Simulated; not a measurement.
The numbers below are computed, except where a source is named.
The uranium ion U59+, configuration [Ar] 3d10 4s2 4p3. Code: a radial shooting solver on a logarithmic mesh with Libxc functionals. Model: scalar-relativistic Kohn-Sham, PBE, spin-unpolarised, spherical densities, point nucleus.

Normalised radial functions P(r) = r R(r), r in bohr:

r,2s,5s
0.0009054,1.1079,0.2127
0.001021,1.1952,0.2293
0.00116,1.2934,0.2479
0.001319,1.3965,0.2675
0.001487,1.4972,0.2865
0.00169,1.6079,0.3073
0.001921,1.7209,0.3284
0.002183,1.8346,0.3495
0.002461,1.9399,0.3689
0.002797,2.0482,0.3885
0.003179,2.1492,0.4064
0.003585,2.2336,0.4209
0.004074,2.3078,0.4329
0.00463,2.3601,0.4402
0.005221,2.3832,0.4414
0.005934,2.3731,0.4354
0.006744,2.3187,0.4200
0.007604,2.2199,0.3956
0.008642,2.0549,0.3572
0.009822,1.8202,0.3044
0.01107,1.5304,0.2409
0.01259,1.1422,0.1574
0.01431,0.6712,0.0582
0.01613,0.1574,-0.0476
0.01833,-0.4583,-0.1707
0.02083,-1.1267,-0.2988
0.02349,-1.7782,-0.4161
0.0267,-2.4672,-0.5279
0.03035,-3.1091,-0.6129
0.03449,-3.6579,-0.6562
0.03889,-4.0466,-0.6456
0.0442,-4.2892,-0.5681
0.05023,-4.3274,-0.4156
0.05664,-4.1707,-0.2070
0.06437,-3.8132,0.0702
0.07316,-3.2989,0.3725
0.08249,-2.7278,0.6367
0.09375,-2.0905,0.8424
0.1066,-1.4906,0.9104
0.1201,-1.0094,0.8078
0.1365,-0.6109,0.5069
0.1552,-0.3346,0.0422
0.175,-0.1719,-0.4614
0.1989,-0.0748,-0.9392
0.226,-0.0283,-1.2021
0.2548,-0.0098,-1.1417
0.2896,-0.0027,-0.7126
0.3292,-0.0006,0.0108
0.3712,-0.0001,0.7803
0.4218,0.0000,1.4628
0.4794,0.0000,1.8086
0.5449,0.0000,1.7544
0.6144,0.0000,1.4225
0.6983,0.0000,0.9472
0.7936,0.0000,0.5205
0.8948,0.0000,0.2469
1.017,0.0000,0.0900
1.156,0.0000,0.0257
1.303,0.0000,0.0062
1.481,0.0000,0.0010

2s: eigenvalue -25169 eV, 1 radial node at r = 0.0167 bohr, <r> = 0.0572 bohr, 90 % of the charge inside 0.0893 bohr. 5s (empty): eigenvalue -2519.1 eV, 4 radial nodes at r = 0.0153, 0.0624, 0.157, 0.329 bohr, <r> = 0.483 bohr, 90 % of the charge inside 0.669 bohr.

Time and hardware: the run behind this took 0.12 s of wall time on one thread (processor not recorded).
